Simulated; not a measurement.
Reaction (substitution at a C–Si bond): `OC([SiH3])Cl` + HI → `OC(Cl)I` + SiH₄

Isolated molecules relaxed with PBE0-D4/def2-TZVP; ΔE leaves out vibrations. CBS: MP2 limit from def2 TZ/QZ plus the TZ coupled-cluster correction, frozen cores. This one scheme is used for every species. DFT in def2-TZVPP. HSE06 is defined as in plane-wave codes. def2 core potentials past Kr. For I outer-core shells are correlated without core-valence functions, which leaves a few kJ/mol of doubt a bond. Each species was taken in one conformer, which may not be the lowest.

`OC([SiH3])Cl`:

Cartesian coordinates in Å:
```
O -1.371 0.598 -0.697
C -0.193 0.672 0.014
Si 0.675 -1.020 0.005
Cl -0.485 1.105 1.764
H -1.773 1.472 -0.752
H 0.461 1.477 -0.336
H -0.220 -2.013 0.644
H 1.945 -0.885 0.758
H 0.962 -1.406 -1.401
```

HI:

```xyz
2

I    -0.339   -0.674    0.282
H     0.339    0.674   -0.282
```

`OC(Cl)I`:

```xyz
6

O    -0.507   -1.063    0.176
C     0.312   -0.027   -0.108
Cl    0.922    0.795    1.349
I    -0.622    1.441   -1.427
H    -1.273   -0.749    0.671
H     1.168   -0.397   -0.661
```

SiH₄:

Cartesian coordinates in Å:
```
Si 0.000 0.000 0.000
H -0.849 1.107 0.508
H 1.253 0.558 -0.568
H -0.734 -0.743 -1.056
H 0.330 -0.922 1.116
```

CCSD(T)/CBS gives +29.1 kJ/mol.

Question: Another level gave +29.3 kJ/mol. Which?
A. HSE06-D4/def2-TZVPP
B. CCSD/def2-TZVPP
C. BLYP-D4/def2-TZVPP
D. HF/def2-TZVPP

Answer: A. HSE06-D4 29.3, CCSD/def2-TZVPP 37.1, BLYP-D4 21.1, HF/def2-TZVPP 43.4 kJ/mol.

Largest T1 diagnostic among the species: 0.011.

In def2-TZVPP, CCSD(T) changes the Hartree–Fock value by −10.6 kJ/mol (the triples alone add −4.3 kJ/mol) and MP2 changes it by −17.1 kJ/mol. Leaving LDA and LC-ωPBE aside and taking each functional with its dispersion term where it has one, the values, not all of them listed here, spread over 14.4 kJ/mol, from revPBE-D4 to ωB97M-V. LDA lies +3.5 kJ/mol from PBE without D4. From BLYP to BHLYP (50 % exact exchange), in def2-TZVPP and without D4, ΔE moves by +14.6 kJ/mol.

CCSD(T)/CBS has its own doubt, a few kJ/mol and more with outer-core shells, so smaller differences from it don't rank the levels.

Wall-clock times of runs on species here (2 to 9 atoms): BLYP-D4/def2-TZVPP single point (4 runs), 0.3 to 2.7 s each; PBE-D4/def2-TZVPP single point (4 runs), 0.4 to 3.1 s each; LC-wPBE/def2-TZVPP single point (2 runs), 3.2 s each; B97M-V/def2-TZVPP single point (4 runs), 0.9 to 12 s each; PBE0-D4/def2-TZVP relaxation (4 runs), 2 to 36 s each; PBE0-D4/def2-TZVP vibrational analysis (4 runs), 3.6 s to 2.4 min each. They ran on 2 threads of Arm Neoverse V1 or Arm Neoverse V2 (where recorded). Some hosts were shared with other jobs. The program was a development build.
